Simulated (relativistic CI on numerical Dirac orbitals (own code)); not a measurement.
## Slater and spin-orbit integrals, Lr²¹⁺

These numbers are calculated, not measured: Dirac-Coulomb-Breit CI, orbitals from a KLI potential per configuration, a model potential for QED, unscaled Slater integrals (own radial code, finite nucleus).

Slater integrals F^k, G^k are unscaled and averaged over j, outside the closed core [Xe] 4f14; ζ comes from projecting the Hamiltonian with its Breit term on Σ l·s of the shell.

- 5d10.5f2.6s2: F^2(5f,5f) = 138850, F^4(5f,5f) = 94271, F^6(5f,5f) = 70808, ζ(5f) = 9400.6 cm⁻¹; <r>(5f) = 0.7402, <r^2>(5f) = 0.6228 (bohr units).
- 5d10.5f3.6s: F^2(5f,5f) = 138380, F^4(5f,5f) = 93945, F^6(5f,5f) = 70553, ζ(5f) = 9253.9, G^3(5f,6s) = 53780 cm⁻¹; <r>(5f) = 0.7431, <r^2>(5f) = 0.6275, <r>(6s) = 0.9694, <r^2>(6s) = 1.041 (bohr units).
- 5d10.5f2.6s.6p: F^2(5f,5f) = 139100, F^4(5f,5f) = 94456, F^6(5f,5f) = 70955, ζ(5f) = 9546.4, G^3(5f,6s) = 53474, F^2(5f,6p) = 91188, G^2(5f,6p) = 40317, G^4(5f,6p) = 34146, G^1(6s,6p) = 120470, ζ(6p) = 223990 cm⁻¹; <r>(5f) = 0.7388, <r^2>(5f) = 0.6204, <r>(6s) = 0.9669, <r^2>(6s) = 1.036, <r>(6p) = 1.075, <r^2>(6p) = 1.285 (bohr units).

Averages of the first 10 configurations, taken without configuration mixing, which lowers the lowest level and can move excited configurations by several eV; other configurations of the list can lie among them:

```json
{"Configuration": "5d10.5f2.6s2", "Parity": "even", "States": "91", "Average energy above the lowest level (eV)": "6.3"}
{"Configuration": "5d10.5f3.6s", "Parity": "odd", "States": "728", "Average energy above the lowest level (eV)": "23.7"}
{"Configuration": "5d10.5f2.6s.6p", "Parity": "odd", "States": "1092", "Average energy above the lowest level (eV)": "68.3"}
{"Configuration": "5d10.5f.6s2.6p", "Parity": "even", "States": "84", "Average energy above the lowest level (eV)": "51.2"}
{"Configuration": "5d10.5f.6s.6p2", "Parity": "odd", "States": "420", "Average energy above the lowest level (eV)": "115.4"}
{"Configuration": "5d10.5f2.6s.6d", "Parity": "even", "States": "1820", "Average energy above the lowest level (eV)": "142.2"}
{"Configuration": "5d10.5f.6s2.5g", "Parity": "odd", "States": "252", "Average energy above the lowest level (eV)": "162.5"}
{"Configuration": "5d9.5f3.6s2", "Parity": "odd", "States": "3640", "Average energy above the lowest level (eV)": "177.0"}
{"Configuration": "5d10.5f.6s2.6d", "Parity": "odd", "States": "140", "Average energy above the lowest level (eV)": "127.1"}
{"Configuration": "5d10.6s2.6p.6d", "Parity": "odd", "States": "60", "Average energy above the lowest level (eV)": "174.8"}
```

The calculation behind this took 3.6 s on one thread of Arm Neoverse N1. The host was shared with other jobs, which can slow a run.
